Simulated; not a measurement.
Relaxation path of C2H9ClSi2 (intended: SMILES C[SiH2][SiH2]CCl) (every atom displaced at random, sigma 0.10 A). Method: PBE0/def2-TZVP, restricted.

SMILES: C[SiH2][SiH2]CCl
```xyz
14

C      2.4094     0.0405     0.2470
Si     0.6625    -0.7313     0.0173
Si    -0.7499     0.8167    -0.1770
C     -2.3817     0.0705    -0.3319
Cl    -2.8018    -1.0167     1.0837
H      2.8358     0.5138    -0.6519
H      2.3724     0.4517     1.1800
H      3.2848    -0.8192     0.2848
H      0.5219    -1.7277     1.1613
H      0.6127    -1.2296    -1.3491
H     -0.8128     1.4021     1.4675
H     -0.3829     1.7794    -1.1741
H     -3.2807     0.9779    -0.2732
H     -2.2898    -0.5281    -1.4844
```
Charge 0, spin multiplicity 1.

Energy above the end point at the optimiser's evaluations (trial steps that it rejected included):

```
evaluation | kcal/mol
        1 | ############################## 69.47
        2 | #### 8.25
        3 |  0.98
        4 |  0.11
        5 |  0.02
        6 |  0.01
        8 |  0.00
        9 |  0.00
       10 |  0.00
       11 |  0.00
       12 |  0.00
       13 |  0.00
```

Distances along the way (Å):

| evaluation | Si3–H11 | Si2–Si3 | C4–H14 |
|---|---|---|---|
| 1 | 1.75 | 2.10 | 1.30 |
| 3 | 1.48 | 2.34 | 1.06 |
| 5 | 1.49 | 2.35 | 1.09 |
| 8 | 1.49 | 2.35 | 1.09 |
| 10 | 1.49 | 2.35 | 1.09 |
| 13 | 1.49 | 2.35 | 1.09 |

Outcome: the intended bonds are there; minimum (C1). Another start of this set ends 41.3 kcal/mol lower at this level (C[SiH2]C[SiH2]Cl; C1).
